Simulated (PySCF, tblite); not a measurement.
Isomers of C8H10N2. Method: GFN2-xTB as coded in tblite; computed harmonic values from a numerical Hessian at the method's own geometry, unscaled. Against measured fundamentals such values can be off by several per cent, at times by over 20. One conformer each.

Electronic energies: PBE0/pcSseg-1 single points on the GFN2-xTB geometries (PySCF, gas phase).

```
           SMILES  electronic energy, lowest = 0 (kcal/mol)
  C=Cc1cc(C)nnc1C                                       0.0
   C=CCn1nccc1C=C                                      10.0
C#CCn1cc(C)c(C)n1                                      22.5
  C=Cc1ccnn1C1CC1                                      11.6
 C=CCn1cc(C=C)cn1                                      10.1
```

Task: How do GFN2-xTB zero-point energies change the relative energies?

Result: 
| SMILES | ZPE (kcal/mol) | of it from modes above 1550 cm⁻¹ | electronic (kcal/mol) | with ZPE, lowest = 0 (kcal/mol) | lowest mode (cm⁻¹) | rings |
| --- | --- | --- | --- | --- | --- | --- |
| C=Cc1cc(C)nnc1C | 100.4 | 46.1 | 0.0 | 0.0 | 65 | 1 |
| C=CCn1nccc1C=C | 100.9 | 49.0 | 10.0 | 10.5 | 49 | 1 |
| C=CCn1cc(C=C)cn1 | 100.8 | 51.2 | 10.1 | 10.5 | 27 | 1 |
| C=Cc1ccnn1C1CC1 | 101.9 | 46.9 | 11.6 | 13.1 | 30 | 2 |
| C#CCn1cc(C)c(C)n1 | 100.3 | 49.2 | 22.5 | 22.4 | 27 | 1 |

The zero-point energies span 1.6 kcal/mol, from `C#CCn1cc(C)c(C)n1` to `C=Cc1ccnn1C1CC1`. The order is unchanged, ties at the printed digit aside.

Task: And how do the electronic energies of GFN2-xTB itself compare?

Result: `C=Cc1cc(C)nnc1C` 0.0; `C=CCn1nccc1C=C` 7.9; `C=CCn1cc(C=C)cn1` 9.0; `C=Cc1ccnn1C1CC1` 1.6; `C#CCn1cc(C)c(C)n1` 9.5 kcal/mol, lowest = 0. Against the energies above, taken from the same isomer `C=Cc1cc(C)nnc1C`, the largest difference is 13.0 kcal/mol.

Task: What do entropy and thermal enthalpy add at 298.15 K and 1 bar (rigid rotor, harmonic oscillator, one conformer each)?

Result: 
```tsv
SMILES	point group	symmetry number	S (cal/(mol K))	H − H(0) (kcal/mol)	ZPE + H − H(0) − TS (kcal/mol)
C=Cc1cc(C)nnc1C	C1	1	99.1	7.06	77.9
C=CCn1nccc1C=C	C1	1	99.0	6.81	78.2
C=CCn1cc(C=C)cn1	C1	1	101.2	6.89	77.5
C=Cc1ccnn1C1CC1	C1	1	96.0	6.40	79.7
C#CCn1cc(C)c(C)n1	C1	1	104.1	7.47	76.7
```

Wall times with 20 atoms in the input, where recorded: PBE0/pcSseg-1 NMR shielding in PySCF (5 runs), 42 s to 2.1 min each. They ran on one thread of Arm Neoverse V1 (where recorded). Each time covers all that its run computed. Some hosts were shared with other jobs, which can slow a run.
